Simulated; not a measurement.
Cost and result for the atomization energy of `SC[SiH2][SbH2]` (11 atoms, 10 bonds).

Cartesian coordinates in Å:
```
S 1.7261 -1.3887 -1.4998
C 0.1831 -0.6419 -0.9082
Si 0.4043 0.1543 0.7803
Sb -1.7268 1.3124 1.6542
H 2.5042 -0.3041 -1.3527
H -0.2192 0.0593 -1.6418
H -0.5284 -1.4670 -0.8243
H 0.8261 -0.8771 1.7637
H 1.4800 1.1804 0.6841
H -1.9867 2.0248 0.1215
H -2.6625 -0.0524 1.2230
```

The species carries charge 0 and has multiplicity 1. Correlated methods include outer-core shells of Sb, which these sets cover unevenly. Sb takes the def2 core potential. The geometry is a stationary point of PBE0-D4/def2-TZVP. It is one conformer, not always the lowest. Program: an electronic-structure code. All runs use 4 threads of an Arm Neoverse V1 on a shared host. Times are those of one run each, without the atoms' runs, and a repeat can differ threefold. Electronic energies, without spin–orbit coupling; frozen cores. CCSD(T)/CBS adds CCSD(T) − MP2 in def2-TZVPP to the MP2 limit, and its time is that of the two runs behind it. T1 = 0.013. With those shells the extrapolation isn't a true limit. B3LYP takes the VWN-RPA correlation (the form of Gaussian; ORCA's B3LYP/G).

CCSD(T)/CBS is a level of theory with its own doubt, some kJ/mol a heavy atom from the limit and from the frozen cores, so smaller differences don't rank the functionals.

```json
{"level": "PBE-D4/def2-TZVPP (with forces)", "functions": "263", "wall time": "3.1 s"}
{"level": "PBE0-D4/def2-TZVPP", "functions": "263", "wall time": "4.1 s"}
{"level": "r2SCAN-D4/def2-TZVPP (with forces)", "functions": "263", "wall time": "6.5 s"}
{"level": "B3LYP-D4/def2-TZVPP (with forces)", "functions": "263", "wall time": "6.5 s"}
{"level": "B2PLYP/def2-TZVPP", "functions": "263", "wall time": "7.5 s"}
{"level": "ωB97X-V/def2-TZVPP", "functions": "263", "wall time": "11 s"}
{"level": "ωB97M-V/def2-TZVPP (with forces)", "functions": "263", "wall time": "15 s"}
{"level": "MP2/def2-QZVPP", "functions": "489", "wall time": "27 s"}
{"level": "CCSD(T)/def2-TZVPP", "functions": "263", "wall time": "4.2 min"}
{"level": "CCSD(T)/CBS(def2)", "functions": "–", "wall time": "4.7 min"}
```

(1) What atomization energy does each give, and how far from CCSD(T)/CBS? (Best estimate.)

Results:

(1) The program gave:
```json
{"level": "PBE-D4/def2-TZVPP (with forces)", "atomization (kJ/mol)": "3271.5", "difference from CCSD(T)/CBS": "14.7", "per bond": "1.5"}
{"level": "PBE0-D4/def2-TZVPP", "atomization (kJ/mol)": "3234.6", "difference from CCSD(T)/CBS": "-22.2", "per bond": "-2.2"}
{"level": "r2SCAN-D4/def2-TZVPP (with forces)", "atomization (kJ/mol)": "3246.2", "difference from CCSD(T)/CBS": "-10.6", "per bond": "-1.1"}
{"level": "B3LYP-D4/def2-TZVPP (with forces)", "atomization (kJ/mol)": "3255.0", "difference from CCSD(T)/CBS": "-1.8", "per bond": "-0.2"}
{"level": "B2PLYP/def2-TZVPP", "atomization (kJ/mol)": "3191.4", "difference from CCSD(T)/CBS": "-65.4", "per bond": "-6.5"}
{"level": "ωB97X-V/def2-TZVPP", "atomization (kJ/mol)": "3284.9", "difference from CCSD(T)/CBS": "28.1", "per bond": "2.8"}
{"level": "ωB97M-V/def2-TZVPP (with forces)", "atomization (kJ/mol)": "3254.8", "difference from CCSD(T)/CBS": "-2.0", "per bond": "-0.2"}
{"level": "MP2/def2-QZVPP", "atomization (kJ/mol)": "3190.5", "difference from CCSD(T)/CBS": "-66.3", "per bond": "-6.6"}
{"level": "CCSD(T)/def2-TZVPP", "atomization (kJ/mol)": "3157.7", "difference from CCSD(T)/CBS": "-99.1", "per bond": "-9.9"}
{"level": "CCSD(T)/CBS(def2)", "atomization (kJ/mol)": "3256.8", "difference from CCSD(T)/CBS": "0.0", "per bond": "0.0"}
```

From PBE to PBE0 (25 % exact exchange), in def2-TZVPP and without D4, the atomization energy moves by −32.8 kJ/mol: exact exchange takes away binding that semilocal exchange gives to molecules. In def2-TZVPP, CCSD(T) changes the Hartree–Fock value by +853.3 kJ/mol (the triples alone add +47.4 kJ/mol) and MP2 changes it by +827.4 kJ/mol; breaking electron pairs costs correlation energy, which Hartree–Fock lacks. The D4 term adds +47.0 kJ/mol with B3LYP and +24.9 kJ/mol with PBE0; it sums over pairs of atoms, weighted by their polarisabilities, and B3LYP, whose exchange is more repulsive, gets the larger term.
